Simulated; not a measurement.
Reactions of C2H4OSTe (`COC(=S)[TeH]`).

Gas-phase electronic energies from the program, PBE0-D4/def2-TZVP geometries. CCSD(T)/CBS is the MP2 limit (def2-TZVPP, def2-QZVPP) plus CCSD(T) − MP2 in def2-TZVPP, frozen cores. This one scheme is used for every species. DFT in def2-TZVPP. def2 core potentials past Kr. For Se, Te, Ti, W outer-core shells are correlated without core-valence functions, which leaves a few kJ/mol of doubt a bond. Scalar relativity is left out up to krypton. One conformer a species, not always the lowest.

```tsv
reaction	ωB97M-V (kJ/mol)	ωB97X-V (kJ/mol)	PBE0-D4 (kJ/mol)	MP2/CBS(def2) (kJ/mol)	CCSD(T)/CBS(def2) (kJ/mol)
`COC(=S)[TeH]` + `FC1CO1` → `FC1([TeH])CO1` + `COC=S`	16	15	26	31	23
`COC(=S)[TeH]` + `CC(C)[SiH3]` → `CC(C)[TeH]` + `COC([SiH3])=S`	7	7	13	10	5
`COC(=S)[TeH]` + `[NH]=[W](=[NH])([OH])[Cl]` → `C[O][W](=[NH])(=[NH])[Cl]` + `OC(=S)[TeH]`	9	8	9	10	9
`COC(=S)[TeH]` + SiH₄ → `[SiH3][TeH]` + `COC=S`	-88	-88	-85	-75	-81
`COC(=S)[TeH]` + `[CH3][AlH][CH3]` → `[CH3][Al]([CH3])[TeH]` + `COC=S`	-162	-161	-160	-155	-159
`COC(=S)[TeH]` + `[OH][Ti]([F])([F])[SeH]` → `C[O][Ti]([F])([F])[SeH]` + `OC(=S)[TeH]`	-1	-2	-2	-2	-3
`COC(=S)[TeH]` + `C=CC=C` → `C=CC(=C)[TeH]` + `COC=S`	5	4	12	9	7
`COC(=S)[TeH]` + `O[SiH](O)O` → `O[Si](O)(O)[TeH]` + `COC=S`	-88	-88	-85	-73	-79
```

Largest T1 diagnostic: 0.023, for `[OH][Ti]([F])([F])[SeH]`.

Wall times of runs on species here (5 to 14 atoms): PBE0-D4/def2-TZVPP single point (20 runs), 0.45 to 11 s each on 2 to 4 threads, plus one NVIDIA H100 GPU for 2 of the runs; PBE0-D4/def2-TZVP vibrational analysis (14 runs), 9 s to 3 min each on 2 to 4 threads. They ran on various AMD EPYC, Arm Neoverse and Intel Xeon processors (where recorded). Some hosts and some GPUs were shared with other jobs. The program was a development build.
